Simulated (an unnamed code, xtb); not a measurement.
# C4H3BBrF: which of two isomers lies lower

Structure X is `FC1=CB(Br)C=C1`, a singlet and structure Y is `FB1C=CC=C1Br`, a singlet. Both are isolated molecules in the gas phase, relaxed with B3LYP/def2-SVP.

X (Å):

| atom | x (Å) | y (Å) | z (Å) |
| --- | --- | --- | --- |
| C | -0.3556 | -0.5973 | -1.1342 |
| C | -0.6276 | 0.6824 | -0.8104 |
| C | -0.5722 | -0.9008 | 1.1727 |
| C | -0.3172 | -1.5571 | 0.0275 |
| B | -0.7972 | 0.6148 | 0.7323 |
| Br | -1.2010 | 2.0655 | 1.9080 |
| F | -0.1240 | -1.0823 | -2.3458 |
| H | -0.6937 | 1.5034 | -1.5220 |
| H | -0.6042 | -1.3635 | 2.1600 |
| H | -0.1056 | -2.6198 | -0.1200 |

Y (Å):

```yaml
atoms:
  - { symbol: C, position_ang: [1.1195, -0.9484, 0.0534] }
  - { symbol: C, position_ang: [1.8806, -0.0915, 0.7673] }
  - { symbol: C, position_ang: [2.4034, 1.0708, -0.0436] }
  - { symbol: C, position_ang: [1.9823, 0.9848, -1.3189] }
  - { symbol: B, position_ang: [1.0974, -0.3426, -1.3985] }
  - { symbol: Br, position_ang: [2.3696, 2.1937, -2.7086] }
  - { symbol: F, position_ang: [0.4902, -0.8052, -2.4710] }
  - { symbol: H, position_ang: [0.6550, -1.8450, 0.4654] }
  - { symbol: H, position_ang: [2.1256, -0.1832, 1.8306] }
  - { symbol: H, position_ang: [3.0344, 1.8526, 0.3862] }
```

Quicker runs give these differences E(Y) − E(X): GFN2-xTB −4.0 kcal/mol; HF/STO-3G −12.2 kcal/mol (at GFN2-xTB geometries); r2SCAN-D4/def2-SVP −12.3 kcal/mol (at GFN2-xTB geometries).

Problem. Estimate E(Y) − E(X) at the level CCSD(T)/def2-SVP + ΔMP2/def2-TZVPP.

Solution. Calculated at CCSD(T)/def2-SVP + ΔMP2/def2-TZVPP: E(Y) − E(X) = −15.0 kcal/mol, so structure Y lies lower.

Level by level:

| level | geometry | E(Y) − E(X) (kcal/mol) | departure from the last row (kcal/mol) | job, with rough time for the two |
| --- | --- | --- | --- | --- |
| GFN2-xTB | GFN2-xTB | −4.0 | +11.0 | optimisation |
| HF/STO-3G | GFN2-xTB | −12.2 | +2.8 | single point, 1.2 s |
| r2SCAN-D4/def2-SVP | GFN2-xTB | −12.3 | +2.7 | single point, 6.2 s |
| B3LYP/def2-SVP | B3LYP/def2-SVP | −13.7 | +1.3 | optimisation, 67 s |
| HF/def2-SVP | B3LYP/def2-SVP | −13.4 | +1.6 | part of the CCSD(T) run |
| MP2/def2-SVP | B3LYP/def2-SVP | −14.5 | +0.5 | part of the CCSD(T) run |
| CCSD(T)/def2-SVP | B3LYP/def2-SVP | −14.2 | +0.8 | single point |
| CCSD(T)/def2-SVP + ΔMP2/def2-TZVPP | B3LYP/def2-SVP | −15.0 |  | single point, 1.9 min |

As drawn, Y has 1 B–F, 1 C–Br in place of 1 C–F, 1 B–Br.

None of the levels shown reverses the order. The largest departure from CCSD(T)/def2-SVP + ΔMP2/def2-TZVPP is that of GFN2-xTB, 11.0 kcal/mol. The last row adds to CCSD(T) the change of the MP2 difference between the two basis sets, here −0.8 kcal/mol.

With thermal terms from frequencies at re-optimised GFN2-xTB minima (ideal gas, soft modes damped towards free rotors, one conformer each, 298.15 K, 1 atm): the zero-point term adds −0.2 kcal/mol; ΔH is −15.1 and ΔG −15.2 kcal/mol.

The correlated steps freeze 15 core orbitals; the filled d shell of Br is correlated, in a basis made for valence electrons. Run with the unnamed code, xtb 6.7.1; the last row on 2 threads of Intel(R) Xeon(R) Platinum 8259CL CPU @ 2.50GHz (Skylake/Cascade Lake) on a shared host.
